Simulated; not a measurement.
Reaction (ligand exchange at a Ge–C bond): `[GeH3][CH]1BOB1` + `BC(=C)O` → `BC(=C)[O][GeH3]` + `B1CBO1`

Program: an electronic-structure code. Geometries: PBE0-D4/def2-TZVP. ΔE: electronic, gas phase. CCSD(T)/CBS is the MP2 limit (def2-TZVPP, def2-QZVPP) plus CCSD(T) − MP2 in def2-TZVPP, frozen cores. DFT in def2-TZVPP. B3LYP here is the variant with VWN-RPA as its local correlation; programs differ in this. For Ge outer-core shells are correlated without core-valence functions, which leaves a few kJ/mol of doubt a bond. Scalar relativity is left out up to krypton. One conformer a species, not always the lowest.

CCSD(T)/CBS gives -0.07 eV.

Problem. Another level gave -0.14 eV. Which?
A. CCSD/def2-TZVPP
B. PBE-D4/def2-TZVPP
C. B3LYP-D4/def2-TZVPP
D. HF/def2-TZVPP

Solution. C. B3LYP-D4 -0.14, PBE-D4 -0.04, CCSD/def2-TZVPP -0.09, HF/def2-TZVPP -0.23 eV.

Largest T1 diagnostic among the species: 0.014.

In def2-TZVPP, CCSD(T) changes the Hartree–Fock value by +0.15 eV (the triples alone add +0.01 eV) and MP2 changes it by +0.16 eV.

CCSD(T)/CBS has its own doubt, a few kJ/mol and more with outer-core shells, so smaller differences from it don't rank the levels.

Wall-clock times of runs on species here (8 to 12 atoms): PBE-D4/def2-TZVPP single point (4 runs), 1.6 to 13 s each; CCSD(T)/def2-TZVPP single point (4 runs), 15 s to 3.6 min each. They ran on 2 to 4 threads of various Arm Neoverse and Intel Xeon processors. The hosts were shared, and the program was a development build.
